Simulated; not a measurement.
Values are calculated unless marked as measured or tabulated.
Task: Valence configurations of Db III (all share [Rn]). Level of theory: Dirac Kohn-Sham, BLYP, spin-unpolarised, spherical densities, finite nucleus; open shells fill j = l - 1/2 first; Fermi nuclear charge, rms radius 5.96 fm (estimated from 0.836 A^(1/3) + 0.57 fm) (a radial shooting solver on a logarithmic mesh with Libxc functionals). Order these by energy: 5f13 6d2 7s1 7p1; 5f10 6d2 7s1 7p4; 5f12 6d1 7p4; 5f11 7s1 7p5; 5f10 6d2 7p5; 5f14 6d2 7p1; 5f12 7s1 7p4; 5f12 6d2 7s1 7p2; 5f14 6d2 7s1; 5f14 6d1 7s2.

Result: From the lowest, in eV above it: 5f14 6d1 7s2 0.000; 5f14 6d2 7s1 1.047; 5f14 6d2 7p1 6.779; 5f13 6d2 7s1 7p1 28.007; 5f12 6d2 7s1 7p2 62.096; 5f12 6d1 7p4 86.534; 5f12 7s1 7p4 90.306; 5f11 7s1 7p5 142.38; 5f10 6d2 7s1 7p4 161.86; 5f10 6d2 7p5 174.68. NIST lists [Rn] 5f14 6d2 7s1 as the ground configuration; this level of theory puts 5f14 6d1 7s2 lower, by 1.047 eV. The energies are those of spherical spin-averaged densities, not of single terms.

Run times: 10 timed runs behind this needed 0.19 to 0.25 s of wall time each (median 0.2 s), on one thread (processor not recorded).
